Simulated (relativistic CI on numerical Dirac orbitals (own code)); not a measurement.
**Level scheme of Ra I**

Calculated at this level of theory: Dirac-Coulomb-Breit CI, separate exchange-only KLI orbitals for each configuration, model QED (radiative potential, 1s self-energy scaled to tabulated hydrogen-like ionisation energies), valence Slater integrals scaled by 0.85, P86 correlation energy added to each configuration (own radial code, finite nucleus).

Configurations in the expansion (outside the closed core [Rn]): 7s², 7s7p, 7s6d, 7s8s, 6d7p, 7s8p, 6d², 7p², 7s7d, 7s9s, 7s5f, 7s9p, 7s8d, 7s10s, 7s6f, 7s5g, 7s10p, 7s9d, 6d7d, 7d², 7s10d, 6d8s, 7p7d. Levels of other configurations are missing.

```csv
No.,Configuration,Term,J,E (eV),%,Next component (%),Landé g
1,7s²,¹S,0,0.0000,95,4 7p² ¹S,
2,7s7p,³P°,0,1.4402,98,1 6d7p ³P°,
3,7s7p,³P°,1,1.5512,95,2 ¹P°,1.485
4,7s6d,³D,1,1.7693,100,,0.499
5,7s6d,³D,2,1.7805,99,,1.166
6,7s6d,³D,3,1.8005,100,,1.334
7,7s7p,³P°,2,1.8247,98,2 6d7p ³P°,1.501
8,7s6d,¹D,2,2.1217,86,7 7p² ¹D,1.002
9,7s7p,¹P°,1,2.3999,79,16 6d7p ¹P°,1.013
10,7s8s,³S,1,3.2832,99,,1.999
11,7s8s,¹S,0,3.3865,85,6 7p² ¹S,
12,6d7p,³F°,2,3.4378,76,22 ¹D°,0.745
13,7p²,³P,0,3.5901,41,39 6d² ³P,
14,6d7p,³F°,3,3.6214,96,2 ³D°,1.089
15,6d7p,¹D°,2,3.6941,71,20 ³F°,0.972
16,6d²,¹D,2,3.7355,44,18 7p² ¹D,1.090
17,6d²,³P,1,3.7402,59,40 7p² ³P,1.502
18,6d²,³F,2,3.7569,95,2 ¹D,0.690
19,6d²,³F,3,3.7663,100,,1.084
20,6d²,³F,4,3.7890,99,1 6d7d ³F,1.250
21,7s8p,³P°,1,3.8066,62,21 ¹P°,1.327
22,6d7p,³F°,4,3.8076,99,1 7s5f ³F°,1.251
23,7s8p,³P°,0,3.8110,92,6 6d7p ³P°,
24,7s8p,³P°,2,3.8745,80,10 6d7p ³P°,1.466
25,6d²,³P,2,3.8875,50,20 7p² ³P,1.354
26,7s8p,¹P°,1,3.8929,37,30 ³P°,1.021
27,7s7d,³D,1,3.9607,100,,0.501
28,7s7d,³D,2,3.9684,94,2 ¹D,1.170
29,6d7p,³D°,1,3.9704,67,27 7s8p ¹P°,0.673
30,6d7p,³D°,2,3.9787,88,7 7s8p ³P°,1.188
31,7s7d,³D,3,3.9854,100,,1.334
32,7s7d,¹D,2,4.0283,65,17 6d² ¹D,1.031
33,6d7p,³D°,3,4.0606,95,3 ³F°,1.321
34,6d²,¹S,0,4.0649,34,21 7p² ¹S,
35,6d7p,³P°,2,4.1671,79,11 7s8p ³P°,1.464
36,6d7p,³P°,1,4.1771,88,7 7s8p ³P°,1.480
37,6d7p,³P°,0,4.1796,90,7 7s8p ³P°,
38,7s5f,¹F°,3,4.2545,76,21 6d7p ¹F°,1.006
39,7s9s,³S,1,4.2831,99,,2.001
40,6d²,¹G,4,4.2975,99,1 6d7d ¹G,1.000
41,7s5f,³F°,4,4.3478,98,1 6d7p ³F°,1.251
42,7s5f,³F°,3,4.3493,98,1 6d7p ³F°,1.083
43,7s5f,³F°,2,4.3501,98,1 6d7p ³F°,0.666
44,7s9s,¹S,0,4.3921,79,6 6d² ¹S,
45,7s9p,¹P°,1,4.4982,77,13 ³P°,1.071
46,7s9p,³P°,0,4.5105,98,2 6d7p ³P°,
47,7s9p,³P°,1,4.5245,85,12 ¹P°,1.432
48,7s9p,³P°,2,4.5429,99,1 6d7p ³P°,1.501
49,7s8d,¹D,2,4.5508,84,12 ³D,1.020
50,7s8d,³D,1,4.5584,99,,0.500
51,7s8d,³D,2,4.5635,88,11 ¹D,1.148
52,7s8d,³D,3,4.5680,100,,1.334
53,7s6f,¹F°,3,4.6040,46,35 6d7p ¹F°,1.001
54,7s10s,³S,1,4.7026,98,1 7p² ³P,1.993
55,7s10s,¹S,0,4.7364,80,10 7p² ³P,
56,7s6f,³F°,4,4.7472,99,,1.251
57,7s6f,³F°,3,4.7499,99,,1.084
58,7s6f,³F°,2,4.7518,99,,0.666
59,7s10p,¹P°,1,4.8077,86,7 ³P°,1.034
60,7p²,³P,1,4.8134,54,37 6d² ³P,1.450
61,7s10p,³P°,0,4.8214,100,,
62,7s10p,³P°,1,4.8285,93,6 ¹P°,1.466
63,7s9d,¹D,2,4.8328,89,6 6d8s ¹D,1.005
64,7s10p,³P°,2,4.8390,100,,1.501
65,7p²,³P,0,4.8403,44,28 6d² ³P,
66,7s9d,³D,2,4.8489,95,1 7p² ³P,1.172
67,7s9d,³D,1,4.8495,93,3 7p² ³P,0.551
68,7s9d,³D,3,4.8534,99,1 6d8s ³D,1.334
69,7s5g,³G,3,4.8633,100,,0.749
70,7s5g,³G,4,4.8633,100,,1.050
```

Energies count from the lowest computed level; ° marks odd parity.

The mean weight of the leading LS term, summed over parents, in these 70 levels is 85 %, and that of the leading jj configuration (from the same eigenvectors) 75 %, so LS coupling describes them better.

For a near-neutral ion this model can misplace configurations by up to about 10,000 cm⁻¹ (more where the count of f electrons changes) and terms by 10 to 25 % of their spread. Rates follow the energies as ν³ (E1, M1) or ν⁵ (E2), so they and the lifetimes can be off by large factors. The fine structure of a lone outer electron comes out too small, for d and f at times inverted, and misplaced configurations move strength between like terms. 16 of the 16 excited levels that our extract of the measured tables holds in this range could be paired (the sources list more); they are missed by 845 cm⁻¹ on average and 1971 at most, and levels without a partner can miss by more.

LS names give the leading component of a level, which can be under half, so a name can repeat, a term be missing and a line seem to break the LS rules.

Timing: a run of the calculation behind this took 2.9 s of wall time on one thread of Intel Xeon 6975P-C (Granite Rapids). The host was shared, so the time is rough.
